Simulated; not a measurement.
Species: CH3F3Si, charge 0, singlet. CH3F3Si (trifluoro(methyl)silane, SMILES C[Si](F)(F)F).
B3LYP-D3(BJ)/def2-TZVP minimum from the program:
```
Si
F 1 1.5847
F 1 1.5847 2 107.11
F 1 1.5847 2 107.11 3 -114.64
C 1 1.8327 2 111.74 3 122.68
H 5 1.0910 1 110.56 2 60.00
H 5 1.0910 6 108.37 1 121.31
H 5 1.0910 6 108.37 7 117.39
```

Atomisation energy term by term, kcal/mol (programs: the program). UHF or UKS for unpaired electrons; spin-orbit terms are left out. Correlated methods leave the cores frozen. Rows without X2C or -DK are non-relativistic. CBS(X,Y): correlation extrapolated as X^-3, Hartree-Fock from the larger set. A bracket is a step between two methods taken in the basis named. '+ core + X2C': CCSD(T) terms for core correlation (cc-pwCVTZ, 1s frozen past Ne) and scalar relativity (cc-pVTZ-DK). Where a partner has so few electrons that a lower coupled-cluster level is exact, that level stands in.

```csv
term,basis,kcal/mol
Hartree-Fock,cc-pV(Q+d)Z,625.42
CCSD correlation,"CBS(cc-pV(T+d)Z,cc-pV(Q+d)Z)",184.60
(T),"CBS(cc-pV(T+d)Z,cc-pV(Q+d)Z)",12.14
CCSDT(Q) - CCSD(T),cc-pV(D+d)Z,0.69
core correlation,cc-pwCVTZ,1.45
scalar relativity,"X2C, cc-pVTZ-DK",-1.69
sum: De,,822.6
```
